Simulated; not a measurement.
The numbers below are computed, except where a source is named.
Er, 68 electrons, occupied as [Xe] 4f12 6s2 (the NIST ground configuration). Level of theory: scalar-relativistic Kohn-Sham, SCAN, spin-unpolarised, spherical densities, finite nucleus; meta-GGA in the generalised Kohn-Sham scheme; Fermi nuclear charge, rms radius 5.2516 fm (a radial shooting solver on a logarithmic mesh with Libxc functionals).

Normalised radial functions P(r) = r R(r), r in bohr:

| r | 6s |
|---|---|
| 0.0007405 | 0.0106 |
| 0.001012 | 0.0137 |
| 0.001382 | 0.0174 |
| 0.001873 | 0.0218 |
| 0.002559 | 0.0271 |
| 0.003496 | 0.0330 |
| 0.004776 | 0.0388 |
| 0.006524 | 0.0437 |
| 0.008913 | 0.0457 |
| 0.01208 | 0.0425 |
| 0.0165 | 0.0308 |
| 0.02255 | 0.0081 |
| 0.0308 | -0.0243 |
| 0.04208 | -0.0574 |
| 0.05749 | -0.0721 |
| 0.07791 | -0.0470 |
| 0.1064 | 0.0230 |
| 0.1454 | 0.0939 |
| 0.1986 | 0.0852 |
| 0.2714 | -0.0326 |
| 0.3708 | -0.1461 |
| 0.5025 | -0.0956 |
| 0.6865 | 0.1086 |
| 0.9378 | 0.2515 |
| 1.281 | 0.1470 |
| 1.75 | -0.1527 |
| 2.372 | -0.4256 |
| 3.241 | -0.5572 |
| 4.427 | -0.4838 |
| 6.048 | -0.2844 |
| 8.263 | -0.1053 |
| 11.29 | -0.0223 |

6s: eigenvalue -3.989 eV, 5 radial nodes at r = 0.0246, 0.0974, 0.253, 0.589, 1.51 bohr, <r> = 4.00 bohr, 90 % of the charge inside 5.95 bohr.

The run behind this took 2.8 s on one thread (processor not recorded).
